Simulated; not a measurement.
All-electron atom: U76+ in [Ne] 3s2 3p4 (the NIST ground configuration).

Method: Dirac Kohn-Sham, PBE, spin-unpolarised, spherical densities, finite nucleus; open shells fill j = l - 1/2 first; Fermi nuclear charge, rms radius 5.8571 fm; computed with a radial shooting solver on a logarithmic mesh with Libxc functionals.

Energy parts (Ry):
| part | energy |
|---|---|
| total | -41311.6674 |
| kinetic | 53233.8836 |
| electron-nucleus | -97573.7058 |
| Hartree | 3483.6649 |
| exchange-correlation | -455.5100 |

Orbitals (lengths in bohr, moments of r in powers of bohr; <r^-3> diverges for s and p1/2; r(90%) holds 90 % of the orbital's charge):
| orbital | occ. | eigenvalue (Ry) | <r^2> | r(90%) | <r^-3> |
|---|---|---|---|---|---|
| 1s1/2 | 2 | -9010.281 | 0.0002620 | 0.0253 | - |
| 2s1/2 | 2 | -2079.838 | 0.003786 | 0.0885 | - |
| 2p1/2 | 2 | -2030.602 | 0.002600 | 0.0766 | - |
| 2p3/2 | 4 | -1743.892 | 0.003711 | 0.0896 | 36160 |
| 3s1/2 | 2 | -828.7748 | 0.02194 | 0.203 | - |
| 3p1/2 | 2 | -810.3275 | 0.01937 | 0.194 | - |
| 3p3/2 | 2 | -733.1819 | 0.02395 | 0.214 | 10640 |

The highest occupied level is 3p3/2 at -9975.4 eV. For comparison, the ionisation energy in NIST's Atomic Spectra Database is 10040 eV (theoretical). In exact Kohn-Sham theory the highest level is minus the ionisation energy; the functional's error, spin-orbit coupling or QED terms that a run lacks, the filling of open shells and the uncertainty of a tabulated value can all part the two. The density falls to 0.001 e/bohr^3 at r = 0.45 bohr.

Beside tabulated values, note that spin-unpolarised runs miss the spin-polarisation part of the exchange energy of open shells.

Cost: the calculation behind this took 0.06 s on one thread (processor not recorded).
